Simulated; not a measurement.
The first iterations of a band of Cl2H2OSi + H2 (8 atoms, charge 0, multiplicity 1).

These are results of RKS revPBE-D4/def2-SVP, not measurements.

```json
{"movable images": "7", "climbing image": "yes", "spring": "5.0 eV/Å²", "optimiser": "quadratic models (default)", "start path": "through a guess of the saddle point", "force threshold": "0.05 eV/Å", "iteration limit": "60", "end points": "relaxed"}
```

Image 0:

```xyz
8
Properties=species:S:1:pos:R:3
Si -0.522 0.451 -1.013
O 0.792 1.000 -0.161
Cl -0.015 -1.115 -2.278
Cl -1.998 -0.250 0.277
H -1.040 1.597 -1.805
H 0.441 -0.947 2.134
H 1.150 -1.104 2.378
H 1.191 0.370 0.468
```

Image 8:

```xyz
8
Properties=species:S:1:pos:R:3
Si -0.154 -0.381 -0.906
O 0.778 0.958 1.311
Cl -0.744 -1.348 -2.666
Cl -1.679 -0.759 0.488
H -0.097 1.071 -1.233
H -0.101 1.300 1.569
H 1.113 -1.045 -0.486
H 0.884 0.204 1.923
```

| iteration | highest image above the first end (eV) | largest band force component (eV/Å) |
| --- | --- | --- |
| 1 | 49.455 | 266.544 |
| 2 | 13.267 | 68.685 |
| 3 | 7.759 | 47.121 |
| 4 | 3.124 | 16.412 |
| 5 | 2.574 | 8.181 |
| 6 | 2.374 | 4.501 |
| 7 | 2.063 | 2.755 |
| 8 | 1.582 | 2.491 |
| 9 | 1.486 | 1.518 |
| 10 | 1.476 | 1.033 |

Task: Does the band converge within its limit, and where does its top end?

Result: It converged. It ended after 32 iterations with the highest image 2.126 eV above the first end. Neighbouring images differ by up to 1.7 eV, so the band resolves the path poorly. A vibrational analysis at the climbing image gives one clearly imaginary mode, 1198i cm⁻¹: a first-order saddle point. The orbitals stay closed-shell, which can raise the energy where a bond breaks towards radicals; this wasn't checked here.

The run took 5 min on 2 threads of Arm Neoverse V1, on a shared host, peak memory 0.13 GiB.
